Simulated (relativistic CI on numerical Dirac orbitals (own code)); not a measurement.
**Lr XLIII: computed level list**

Method of calculation: Dirac-Coulomb-Breit CI, KLI orbitals optimised for each configuration, QED by a radiative potential, unscaled Slater integrals (own radial code, finite nucleus).

Configuration list (outside the closed core [Kr]): 4d¹⁰4f¹⁴5s, 4d¹⁰4f¹⁴5p, 4d¹⁰4f¹⁴5d, 4d¹⁰4f¹³5s², 4d¹⁰4f¹⁴5f, 4d¹⁰4f¹²5s5p², 4d¹⁰4f¹⁴5g, 4d¹⁰4f¹³5s5p, 4d¹⁰4f¹³5p², 4d¹⁰4f¹²5s²5p, 4d¹⁰4f¹²5s5d², 4d¹⁰4f¹³5p5d, 4d¹⁰4f¹³5s5d, 4d¹⁰4f¹⁴6s, 4d¹⁰4f¹²5s²5d, 4d⁹4f¹⁴5s². Levels of other configurations are missing.

The lowest level is 4d¹⁰4f¹⁴5s ²S1/2, with 100 % of that term; Hund's rules for 4d¹⁰4f¹⁴5s give ²S with J = 1/2, in agreement.

| No. | Configuration | Term | J | E (eV) | % | Landé g | jj configuration (%) |
| --- | --- | --- | --- | --- | --- | --- | --- |
| 1 | 4d¹⁰4f¹⁴5s | ²S | 1/2 | 0.000 | 100 | 1.996 | 5s (100) |
| 2 | 4d¹⁰4f¹⁴5p | ²P° | 1/2 | 93.021 | 100 | 0.660 | 5p1/2 (100) |
| 3 | 4d¹⁰4f¹⁴5p | ²P° | 3/2 | 251.123 | 100 | 1.330 | 5p3/2 (100) |
| 4 | 4d¹⁰4f¹³5s² | ²F° | 7/2 | 291.380 | 100 | 1.136 | 4f7/2^7 (100) |
| 5 | 4d¹⁰4f¹³5s² | ²F° | 5/2 | 314.397 | 100 | 0.849 | 4f5/2^5 4f7/2^8 (100) |
| 6 | 4d¹⁰4f¹³5s5p | ⁴D | 7/2 | 373.748 | 32 | 1.182 | 4f7/2^7 5s 5p1/2 (100) |
| 7 | 4d¹⁰4f¹³5s5p | ²G | 7/2 | 380.391 | 33 | 1.109 | 4f7/2^7 5s 5p1/2 (99) |
| 8 | 4d¹⁰4f¹³5s5p | ²G | 9/2 | 380.430 | 40 | 1.182 | 4f7/2^7 5s 5p1/2 (100) |
| 9 | 4d¹⁰4f¹³5s5p | ²D | 5/2 | 380.842 | 38 | 1.084 | 4f7/2^7 5s 5p1/2 (99) |
| 10 | 4d¹⁰4f¹⁴5d | ²D | 3/2 | 392.468 | 99 | 0.794 | 5d3/2 (99) |
| 11 | 4d¹⁰4f¹³5s5p | ⁴G | 5/2 | 397.010 | 56 | 0.767 | 4f5/2^5 4f7/2^8 5s 5p1/2 (100) |
| 12 | 4d¹⁰4f¹³5s5p | ²G | 7/2 | 403.691 | 42 | 0.987 | 4f5/2^5 4f7/2^8 5s 5p1/2 (99) |
| 13 | 4d¹⁰4f¹³5s5p | ²D | 5/2 | 403.975 | 30 | 0.988 | 4f5/2^5 4f7/2^8 5s 5p1/2 (99) |
| 14 | 4d¹⁰4f¹³5s5p | ⁴F | 3/2 | 404.660 | 46 | 0.657 | 4f5/2^5 4f7/2^8 5s 5p1/2 (98) |
| 15 | 4d¹⁰4f¹⁴5d | ²D | 5/2 | 421.195 | 100 | 1.197 | 5d5/2 (100) |
| 16 | 4d¹⁰4f¹³5p² | ²F° | 7/2 | 478.758 | 37 | 1.136 | 4f7/2^7 5p1/2^2 (100) |
| 17 | 4d¹⁰4f¹³5p² | ²F° | 5/2 | 502.398 | 41 | 0.848 | 4f5/2^5 4f7/2^8 5p1/2^2 (100) |
| 18 | 4d¹⁰4f¹³5s5p | ⁴G | 11/2 | 532.816 | 100 | 1.267 | 4f7/2^7 5s 5p3/2 (100) |
| 19 | 4d¹⁰4f¹³5s5p | ²D | 3/2 | 534.629 | 73 | 0.877 | 4f7/2^7 5s 5p3/2 (99) |
| 20 | 4d¹⁰4f¹³5s5p | ⁴D | 5/2 | 535.265 | 39 | 1.147 | 4f7/2^7 5s 5p3/2 (99) |
| 21 | 4d¹⁰4f¹³5s5p | ²F | 7/2 | 536.264 | 34 | 1.222 | 4f7/2^7 5s 5p3/2 (100) |
| 22 | 4d¹⁰4f¹³5s5p | ⁴F | 9/2 | 536.413 | 56 | 1.239 | 4f7/2^7 5s 5p3/2 (100) |
| 23 | 4d¹⁰4f¹³5s5p | ²D | 5/2 | 546.434 | 69 | 1.116 | 4f7/2^7 5s 5p3/2 (99) |
| 24 | 4d¹⁰4f¹³5s5p | ²G | 9/2 | 547.169 | 72 | 1.144 | 4f7/2^7 5s 5p3/2 (99) |
| 25 | 4d¹⁰4f¹³5s5p | ²F | 7/2 | 549.630 | 69 | 1.120 | 4f7/2^7 5s 5p3/2 (99) |
| 26 | 4d¹⁰4f¹³5s5p | ⁴D | 1/2 | 554.315 | 100 | -0.014 | 4f5/2^5 4f7/2^8 5s 5p3/2 (100) |
| 27 | 4d¹⁰4f¹³5s5p | ⁴D | 3/2 | 556.457 | 61 | 0.937 | 4f5/2^5 4f7/2^8 5s 5p3/2 (99) |
| 28 | 4d¹⁰4f¹³5s5p | ²G | 9/2 | 557.598 | 61 | 1.136 | 4f5/2^5 4f7/2^8 5s 5p3/2 (99) |
| 29 | 4d¹⁰4f¹³5s5p | ⁴F | 5/2 | 558.954 | 49 | 1.057 | 4f5/2^5 4f7/2^8 5s 5p3/2 (99) |
| 30 | 4d¹⁰4f¹³5s5p | ⁴F | 7/2 | 559.474 | 32 | 1.096 | 4f5/2^5 4f7/2^8 5s 5p3/2 (100) |
| 31 | 4d¹⁰4f¹³5s5p | ²D | 3/2 | 569.022 | 72 | 0.694 | 4f5/2^5 4f7/2^8 5s 5p3/2 (99) |
| 32 | 4d¹⁰4f¹³5s5p | ²G | 7/2 | 570.538 | 69 | 0.951 | 4f5/2^5 4f7/2^8 5s 5p3/2 (99) |
| 33 | 4d¹⁰4f¹³5s5p | ²F | 5/2 | 572.509 | 70 | 0.874 | 4f5/2^5 4f7/2^8 5s 5p3/2 (99) |
| 34 | 4d¹⁰4f¹⁴5f | ²F° | 5/2 | 593.623 | 100 | 0.853 | 5f5/2 (100) |
| 35 | 4d¹⁰4f¹⁴5f | ²F° | 7/2 | 601.268 | 100 | 1.140 | 5f7/2 (100) |
| 36 | 4d¹⁰4f¹³5p² | ⁴F° | 9/2 | 631.619 | 55 | 1.243 | 4f7/2^7 5p1/2 5p3/2 (100) |
| 37 | 4d¹⁰4f¹³5p² | ²F° | 5/2 | 632.934 | 48 | 0.984 | 4f7/2^7 5p1/2 5p3/2 (99) |
| 38 | 4d¹⁰4f¹³5p² | ²H° | 11/2 | 633.335 | 65 | 1.143 | 4f7/2^7 5p1/2 5p3/2 (97) |
| 39 | 4d¹⁰4f¹³5p² | ²P° | 3/2 | 633.390 | 59 | 1.142 | 4f7/2^7 5p1/2 5p3/2 (96) |
| 40 | 4d¹⁰4f¹³5p² | ²D° | 5/2 | 634.648 | 69 | 1.195 | 4f7/2^7 5p1/2 5p3/2 (97) |
| 41 | 4d¹⁰4f¹³5p² | ²G° | 7/2 | 634.688 | 42 | 1.085 | 4f7/2^7 5p1/2 5p3/2 (99) |
| 42 | 4d¹⁰4f¹³5p² | ²F° | 7/2 | 636.072 | 55 | 1.215 | 4f7/2^7 5p1/2 5p3/2 (97) |
| 43 | 4d¹⁰4f¹³5p² | ²G° | 9/2 | 636.928 | 70 | 1.118 | 4f7/2^7 5p1/2 5p3/2 (97) |
| 44 | 4d¹⁰4f¹³5p² | ⁴F° | 3/2 | 653.363 | 75 | 0.511 | 4f5/2^5 4f7/2^8 5p1/2 5p3/2 (99) |
| 45 | 4d¹⁰4f¹³5p² | ²P° | 1/2 | 655.879 | 66 | 0.446 | 4f5/2^5 4f7/2^8 5p1/2 5p3/2 (97) |

Energies count from the lowest computed level; ° marks odd parity. Filled j subshells are mostly left out of the jj labels.

The mean weight of the leading LS term, summed over parents, in these 45 levels is 65 %, and that of the leading jj configuration (from the same eigenvectors) 99 %, so jj coupling describes them better and the LS labels are nominal.

At this charge energies of transitions that change n are usually good to better than 1 %, and those within a shell (Δn = 0) to a few per cent.

LS names give the leading component of a level, which can be under half, so a name can repeat, a term be missing and a line seem to break the LS rules.

Cost: the run behind this took 2.8 s of wall time on one thread (processor not recorded).
